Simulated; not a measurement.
Total energies of C$_{3}$H$_{8}$BN (`C=CB(C)N`).

```json
{"atom": "C1", "x (Å)": "1.5940", "y (Å)": "-0.9846", "z (Å)": "-0.8790"}
{"atom": "C2", "x (Å)": "1.0946", "y (Å)": "0.2131", "z (Å)": "-0.5780"}
{"atom": "B3", "x (Å)": "-0.2671", "y (Å)": "0.4336", "z (Å)": "0.1568"}
{"atom": "C4", "x (Å)": "-1.1860", "y (Å)": "-0.7659", "z (Å)": "0.6061"}
{"atom": "N5", "x (Å)": "-0.6624", "y (Å)": "1.7513", "z (Å)": "0.4113"}
{"atom": "H6", "x (Å)": "2.5439", "y (Å)": "-1.1126", "z (Å)": "-1.3901"}
{"atom": "H7", "x (Å)": "1.0643", "y (Å)": "-1.8979", "z (Å)": "-0.6219"}
{"atom": "H8", "x (Å)": "1.6872", "y (Å)": "1.0824", "z (Å)": "-0.8705"}
{"atom": "H9", "x (Å)": "-2.0967", "y (Å)": "-0.4452", "z (Å)": "1.1188"}
{"atom": "H10", "x (Å)": "-0.6490", "y (Å)": "-1.4425", "z (Å)": "1.2786"}
{"atom": "H11", "x (Å)": "-1.4882", "y (Å)": "-1.3710", "z (Å)": "-0.2549"}
{"atom": "H12", "x (Å)": "-1.5210", "y (Å)": "1.9879", "z (Å)": "0.8778"}
{"atom": "H13", "x (Å)": "-0.1137", "y (Å)": "2.5513", "z (Å)": "0.1450"}
```

Charge 0, multiplicity 1. Geometry: relaxed with PBE0-D4/def2-TZVP. It is one conformer, not always the lowest. Basis def2-TZVPP, the Gaussian-basis code of the program.

RPA on PBE orbitals: Hartree–Fock energy of these orbitals -197.47069 Eh, correlation -1.36091 Eh (frozen core).

| functional | energy without D4 (Eh) | D4 term (kJ/mol) |
| --- | --- | --- |
| LDA (SPW92) | -196.98736 | – |
| BLYP | -198.75643 | -50.0 |
| r2SCAN | -198.72848 | -5.8 |
| B3LYP | -198.86940 | -35.8 |
| r2SCANh | -198.72081 | -6.1 |
| r2SCAN0 | -198.71024 | -6.7 |
| HSE06 (plane-wave form) | -198.59088 | -17.4 |
| BHLYP | -198.73472 | -25.1 |
| CAM-B3LYP | -198.74245 | -18.9 |
| LC-ωPBE | -198.71656 | – |
| ωB97X-V | -198.79383 | – |
| ωB97M-V | -198.75205 | – |
| B2PLYP | -198.67100 | – |
| PBE-QIDH | -198.57359 | – |

Problem. Give the same for PBE, revPBE, B97M-V, PBE0. (Best estimate.)

Solution. The program gave:
| functional | energy without D4 (Eh) | D4 term (kJ/mol) |
| --- | --- | --- |
| PBE | -198.57307 | -22.5 |
| revPBE | -198.78993 | -75.2 |
| B97M-V | -198.86086 | – |
| PBE0 | -198.60307 | -18.9 |

B3LYP takes the VWN-RPA correlation (the form of Gaussian; ORCA's B3LYP/G). HSE06 is the plane-wave form, built on full-range PBE exchange. The double hybrids freeze the cores in their second-order part.

LC-ωPBE has ω = 0.4 bohr⁻¹.

Wall times of runs on this molecule (13 atoms): LC-wPBE/def2-TZVPP single point, 2.5 s; PBE0-D4/def2-TZVPP single point, 2.7 s; wB97X-V/def2-TZVPP single point, 7.5 s; wB97M-V/def2-TZVPP single point, 12 s; PBE0-D4/def2-TZVP relaxation, 17 s; PBE0-D4/def2-TZVP vibrational analysis, 2.8 min. They ran on 4 threads of Arm Neoverse V1. The hosts were shared with other jobs. The program was a development build.
